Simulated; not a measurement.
Isomers of C3H8Si2, relaxed with PBE0-D4/def2-TZVP; electronic energies, one conformer each and not always the lowest. Functionals use def2-TZVPP; CBS adds triple-zeta CCSD(T) − MP2 to the MP2 limit of def2-TZVPP and def2-QZVPP.

Problem. Order them by energy at frozen-core CCSD(T)/CBS, lowest first. (Best estimate.)
A. `C#CC([SiH3])[SiH3]`
B. `C#C[SiH2][SiH2]C`
C. `C=C=C([SiH3])[SiH3]`
D. `C=C=C[SiH2][SiH3]`
E. `[SiH3]C=C=C[SiH3]`
F. `CC1=C[SiH2][SiH2]1`
G. `C=C1C[SiH]1[SiH3]`
H. `C#C[SiH2]C[SiH3]`

Solution. F (0.0 kcal/mol), H (7.5 kcal/mol), B (8.9 kcal/mol), C (16.5 kcal/mol), E (17.5 kcal/mol), D (20.7 kcal/mol), A (22.4 kcal/mol), G (27.1 kcal/mol).

Problem. How do HF/CBS(def2), B2PLYP, PBE-D4, B3LYP place them (kcal/mol, against `CC1=C[SiH2][SiH2]1`)? (Estimate.)

Solution. The program gave:
```json
{"isomer": "`C=C=C[SiH2][SiH3]`", "HF/CBS(def2)": "15.1", "B2PLYP": "17.4", "PBE-D4": "19.1", "B3LYP": "14.2"}
{"isomer": "`C#C[SiH2]C[SiH3]`", "HF/CBS(def2)": "1.7", "B2PLYP": "6.1", "PBE-D4": "16.1", "B3LYP": "7.2"}
{"isomer": "`C#CC([SiH3])[SiH3]`", "HF/CBS(def2)": "17.3", "B2PLYP": "20.8", "PBE-D4": "28.7", "B3LYP": "21.8"}
{"isomer": "`C=C1C[SiH]1[SiH3]`", "HF/CBS(def2)": "29.1", "B2PLYP": "25.7", "PBE-D4": "24.0", "B3LYP": "24.1"}
{"isomer": "`[SiH3]C=C=C[SiH3]`", "HF/CBS(def2)": "9.5", "B2PLYP": "13.5", "PBE-D4": "18.8", "B3LYP": "11.3"}
{"isomer": "`C=C=C([SiH3])[SiH3]`", "HF/CBS(def2)": "9.4", "B2PLYP": "13.1", "PBE-D4": "18.0", "B3LYP": "11.3"}
{"isomer": "`C#C[SiH2][SiH2]C`", "HF/CBS(def2)": "4.7", "B2PLYP": "7.4", "PBE-D4": "14.1", "B3LYP": "7.4"}
```

B3LYP here is the variant with VWN-RPA as its local correlation; programs differ in this.

Wall times of runs on species here (13 atoms): PBE-D4/def2-TZVPP single point (8 runs), 1.8 to 3.5 s each; PBE0-D4/def2-TZVPP single point (8 runs), 2.1 to 4.3 s each; PBE0-D4/def2-TZVP relaxation (8 runs), 21 to 72 s each; MP2/def2-QZVPP single point (8 runs), 21 to 36 s each; CCSD(T)/def2-TZVPP single point (8 runs), 57 s to 3.7 min each; PBE0-D4/def2-TZVP vibrational analysis (3 runs), 2 to 3.8 min each. They ran on 4 threads of various AMD EPYC and Arm Neoverse processors (where recorded). Some hosts were shared, and the program was a development build.
